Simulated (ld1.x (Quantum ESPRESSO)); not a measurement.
# Ti TM: all-electron and pseudo phase curves

titanium (Ti), norm-conserving Troullier–Martins (Kleinman–Bylander form), made with ld1.x (Quantum ESPRESSO) 7.5 (BLYP, scalar-relativistic). Core [Ne], reference 3s2 3p6 3d2 4s1.5 4p0 (charge +0.5). Waves: 3s (bound): rc 1.60 bohr; 3d (bound): rc 2.25 bohr; 3p (bound): rc 1.65 bohr. Local part: the p channel. Core correction: none.

Occupied shells without a wave of their own: 4s. They enter only through the test configuration that unscreens the potential.

The phase is arctan(r·u′/u) with u = r·R(r), unwrapped; energies in Ry, scanned from -7 to 5 Ry. A pole is an energy at which the radial function vanishes at the test radius. The pseudo phase is shifted by a multiple of π to meet the all-electron one at the reference energy, and phase errors are pseudo minus all-electron; the curves can meet again beyond the range given. Levels narrower than the energy grid can be missing from the lists of poles.

```
channel  radius (bohr)  reference energy (Ry)  poles, all-electron  poles, pseudo  unbroken range about the reference energy with phases within 0.05 rad  phase error 1 Ry above the reference energy (rad)
      s           2.44                  -4.84          -4.79, 2.95    -4.79, 2.34                                                             below -0.9                                             -0.001
      p           2.44                  -3.10          -2.99, 3.93    -2.99, 3.81                                                        the whole range                                             -0.000
      d           2.44                  -0.56                -0.18          -0.17                                                              below 1.2                                             +0.013
```

The potential misses its own reference levels by up to 0.3 eV.

Phases in the s channel:

| E (Ry) | all-electron | pseudo |
| --- | --- | --- |
| -7.00 | 1.393 | 1.393 |
| -6.48 | 1.382 | 1.382 |
| -5.96 | 1.367 | 1.367 |
| -5.44 | 1.338 | 1.338 |
| -4.92 | 0.828 | 0.827 |
| -4.40 | -1.750 | -1.750 |
| -3.88 | -1.791 | -1.792 |
| -3.36 | -1.823 | -1.824 |
| -2.84 | -1.859 | -1.861 |
| -2.32 | -1.907 | -1.911 |
| -1.80 | -1.980 | -1.988 |
| -1.28 | -2.107 | -2.128 |
| -0.76 | -2.374 | -2.443 |
| -0.24 | -3.042 | -3.260 |
| 0.28 | -3.925 | -4.094 |
| 0.80 | -4.330 | -4.422 |
| 1.32 | -4.505 | -4.569 |
| 1.84 | -4.600 | -4.654 |
| 2.36 | -4.661 | -4.715 |
| 2.88 | -4.707 | -4.766 |
| 3.40 | -4.744 | -4.816 |
| 3.92 | -4.779 | -4.876 |
| 4.44 | -4.814 | -4.965 |
| 4.96 | -4.853 | -5.140 |

The run behind this took 3 s of wall time on one thread (processor not recorded).
